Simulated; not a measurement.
Polarisability of the rutherfordium ion Rf+, [Rn] 5f14 6d1 7s2, at imaginary frequency. Method: scalar-relativistic Kohn-Sham, LDA (Slater exchange, VWN5 correlation), spin-polarised, spherical densities, finite nucleus; open shells are filled with parallel spins first (spin-orbit coupling, left out, can overturn this in heavy ions); Fermi nuclear charge, rms radius 5.95 fm (estimated from 0.836 A^(1/3) + 0.57 fm); computed with a radial shooting solver on a logarithmic mesh with Libxc functionals. Response by self-consistent Sternheimer equations with the Hartree and adiabatic LDA kernel, the relativistic mass of each level held fixed and spin-orbit coupling left out.

| w (hartree) | alpha1(iw) (bohr^3) |
|---|---|
| 0.00266 | 43.93 |
| 0.0143 | 43.79 |
| 0.0360 | 43.03 |
| 0.0697 | 40.84 |
| 0.118 | 36.55 |
| 0.186 | 30.19 |
| 0.280 | 22.84 |
| 0.413 | 16.07 |
| 0.605 | 10.81 |
| 0.892 | 7.092 |
| 1.35 | 4.515 |
| 2.12 | 2.688 |
| 3.59 | 1.397 |
| 6.94 | 0.5541 |
| 17.5 | 0.1254 |

Static values: alpha1 = 43.94 bohr^3 (6.511 angstrom^3; uncoupled 79.16). C6 = 458.9, triple-dipole C9 = 13710 atomic units. One-pole (London) frequency 4 C6 / (3 alpha1^2) = 0.317 hartree, against 0.365 for minus the highest occupied eigenvalue.

Timing: the calculation behind this took 2.6 s on one thread (processor not recorded).
